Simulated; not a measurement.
A set of 12 reactions (ligand exchange), with CCSD(T)/CBS values in kJ/mol:

```csv
reaction,ΔE
`C[Si](C)(C)C` + NH₃ → `C[Si](C)(C)N` + CH₄,-57.0
`[SiH3]C1B[SiH2]1` + `OCS` → `[SiH3]OCS` + `B1C[SiH2]1`,-58.9
`[CH3][Zn][CH2]O` + `N=CO` → `[CH3][Zn][O]C=N` + CH₃OH,-94.3
`Cl[CH2][AlH][Cl]` + `CC(C)N` → `CC(C)[NH][AlH][Cl]` + `CCl`,-91.8
`O[B-]1(Cl)OC=CC=[O+]1` + `BS` → `BSB(O)Cl` + `O=C/C=C\O`,81.9
`B[NH][Al]([CH3])[CH3]` + `N[AsH2]` → `B[AsH]N` + `[CH3][Al]([CH3])[NH2]`,111.4
`O=[CH][GaH][F]` + `BN` → `B[NH][GaH][F]` + `C=O`,-68.0
`[BH2][Al]([SiH3])[O][SiH3]` + `CSCS` → `CSCS[SiH3]` + `[BH2][AlH][O][SiH3]`,-51.0
`[CH3][SnH2][SiH2]O` + `N[SiH2][AlH2]` → `O[SiH2]N[SiH2][AlH2]` + `[CH3][SnH3]`,-59.6
`[CH3][Al-]1([F])[O]C(C(F)(F)F)=CC(C(F)(F)F)=[O+]1` + HCl → `FC(F)(F)C1=CC(C(F)(F)F)=[O+][Al-]([F])([Cl])[O]1` + CH₄,-157.7
`C[C@@H]1[AlH][Si@H]1[SiH3]` + `[NH2][GeH2][OH]` → `[OH][GeH2][NH][SiH3]` + `C[CH]1[AlH][SiH2]1`,-47.7
`N[SiH](O)CBr` + `N[SiH](O)F` → `N[Si@H](F)O[Si@@H](N)O` + `CBr`,-137.6
```

Program: an electronic-structure code. Geometries: PBE0-D4/def2-TZVP. ΔE: electronic, gas phase. CCSD(T)/CBS is the MP2 limit (def2-TZVPP, def2-QZVPP) plus CCSD(T) − MP2 in def2-TZVPP, frozen cores. This one scheme is used for every species. DFT in def2-TZVPP. def2 core potentials past Kr. For As, Br, Ga, Ge, Sn outer-core shells are correlated without core-valence functions, which leaves a few kJ/mol of doubt a bond. Scalar relativity is left out up to krypton. Each species was taken in one conformer, which may not be the lowest. Close contacts that the SMILES don't draw, and that count in the energies: Al···Cl 2.46 Å in `Cl[CH2][AlH][Cl]`.

**Question.** Give the mean, mean absolute and largest difference (level minus CCSD(T)/CBS, kJ/mol) for: r2SCAN-D4, PBE0-D4, ωB97M-V, PBE, r2SCAN, PBE0, HF/def2-TZVPP, MP2/def2-TZVPP, SCS-MP2/def2-TZVPP, HF/def2-QZVPP, MP2/def2-QZVPP, SCS-MP2/def2-QZVPP, HF/CBS(def2), MP2/CBS(def2). (Estimate.)

**Answer.** The program gave:
```tsv
level	mean	mean absolute	largest
r2SCAN-D4	2.1	3.3	11.0
PBE0-D4	6.0	6.4	13.9
ωB97M-V	1.9	4.6	9.7
PBE	8.5	12.2	23.0
r2SCAN	2.1	3.7	11.4
PBE0	6.2	7.2	13.8
HF/def2-TZVPP	-8.2	13.5	-23.6
MP2/def2-TZVPP	-2.9	3.8	-8.7
SCS-MP2/def2-TZVPP	-4.0	5.3	-9.9
HF/def2-QZVPP	-9.1	14.3	-26.0
MP2/def2-QZVPP	-3.2	3.6	-11.5
SCS-MP2/def2-QZVPP	-4.3	5.3	-9.6
HF/CBS(def2)	-9.2	14.4	-26.3
MP2/CBS(def2)	-3.0	3.4	-13.3
```

The largest T1 diagnostic in the set is 0.018, for `O=C/C=C\O` (customary mark 0.02).

CCSD(T)/CBS is a level of theory with its own doubt, and the functionals carry their triple-zeta basis error, so these figures describe this set and don't rank the functionals.

Wall times of runs on species here (2 to 20 atoms): PBE0-D4/def2-TZVPP single point (47 runs), 0.2 to 9 s each on 2 to 11 threads, plus one NVIDIA H100 GPU for 5 of the runs; wB97M-V/def2-TZVPP single point (47 runs), 0.8 to 25 s each on 2 to 11 threads, plus one NVIDIA H100 GPU for 5 of the runs; MP2/def2-QZVPP single point (35 runs), 4.2 to 45 s each on 2 to 11 threads, plus one NVIDIA H100 GPU for 6 of the runs; PBE0-D4/def2-TZVP vibrational analysis (34 runs), 1.5 s to 4 min each on 2 to 8 threads. They ran on various AMD EPYC, Arm Neoverse and Intel Xeon processors (where recorded). Some hosts and some GPUs were shared with other jobs. The program was a development build.
